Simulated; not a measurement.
Reaction (cleavage of the Si–B bond): `BOB[SiH3]` + `C=C(N)Br` → `C=C(Br)N[SiH3]` + `BOB`

Computed with an electronic-structure code on PBE0-D4/def2-TZVP structures; ΔE is electronic, products minus reactants. CBS: MP2 limit from def2 TZ/QZ plus the TZ coupled-cluster correction, frozen cores. This one scheme is used for every species. DFT in def2-TZVPP. For Br outer-core shells are correlated without core-valence functions, which leaves a few kJ/mol of doubt a bond. Scalar relativity is left out up to krypton. Each species was taken in one conformer, which may not be the lowest.

`BOB[SiH3]`:

```xyz
10

B    -1.338   -1.160    1.524
O    -0.305   -0.450    0.976
B    -0.250   -0.035   -0.326
Si    1.350    1.012   -1.003
H    -2.280   -1.454    0.842
H    -1.248   -1.457    2.678
H    -1.173   -0.311   -1.049
H     1.968    0.277   -2.144
H     2.392    1.252    0.031
H     0.884    2.327   -1.529
```

`C=C(N)Br`:

Cartesian coordinates in Å:
```
C 1.120 0.479 0.065
C -0.019 -0.163 0.299
N -1.208 -0.044 -0.382
Br -0.165 -1.335 1.784
H 1.967 0.384 0.725
H 1.204 1.131 -0.797
H -1.769 -0.880 -0.425
H -1.130 0.428 -1.270
```

`C=C(Br)N[SiH3]`:

Cartesian coordinates in Å:
```
C 0.526 -1.601 -0.301
C -0.477 -0.811 -0.675
Br -1.707 -1.413 -1.994
N -0.741 0.459 -0.228
Si 0.322 1.390 0.784
H 1.212 -1.282 0.478
H 0.682 -2.566 -0.754
H -1.635 0.834 -0.499
H 0.512 0.757 2.115
H -0.344 2.706 0.935
H 1.651 1.526 0.138
```

`BOB`:

```xyz
7

B     0.021    1.206   -0.102
O     0.481    0.066    0.492
B     0.058   -1.195    0.183
H    -0.812    1.132   -0.962
H     0.481    2.245    0.270
H     0.549   -2.104    0.785
H    -0.776   -1.350   -0.666
```

CCSD(T)/CBS gives -0.78 eV.

Problem. Another level gave -0.77 eV. Which?
A. CCSD(T)/def2-TZVPP
B. PBE0/def2-TZVPP
C. r2SCAN-D4/def2-TZVPP
D. HF/def2-TZVPP

Solution. A. CCSD(T)/def2-TZVPP -0.77, HF/def2-TZVPP -0.85, r2SCAN-D4 -0.70, PBE0 -0.61 eV.

Largest T1 diagnostic among the species: 0.013.

The D4 term adds −0.06 eV with B3LYP and −0.03 eV with PBE0; it sums over pairs of atoms, weighted by their polarisabilities, and B3LYP, whose exchange is more repulsive, gets the larger term. From PBE to PBE0 (25 % exact exchange), in def2-TZVPP and without D4, ΔE moves by −0.07 eV.

B3LYP here is the variant with VWN-RPA as its local correlation; programs differ in this.

CCSD(T)/CBS has its own doubt, a few kJ/mol and more with outer-core shells, so smaller differences from it don't rank the levels.

Wall-clock times of runs on species here (7 to 11 atoms): PBE0-D4/def2-TZVPP single point (4 runs), 3.2 to 5.5 s each; r2SCAN-D4/def2-TZVPP single point (4 runs), 1.6 to 7.5 s each; PBE0-D4/def2-TZVP relaxation (4 runs), 12 to 86 s each; CCSD(T)/def2-TZVPP single point (4 runs), 5.5 s to 5.9 min each; PBE0-D4/def2-TZVP vibrational analysis (3 runs), 24 s to 2.6 min each. They ran on 2 to 4 threads of Arm Neoverse V1 or Intel Xeon Platinum 8259CL. The hosts were shared, so the times are rough. The program was a development build.
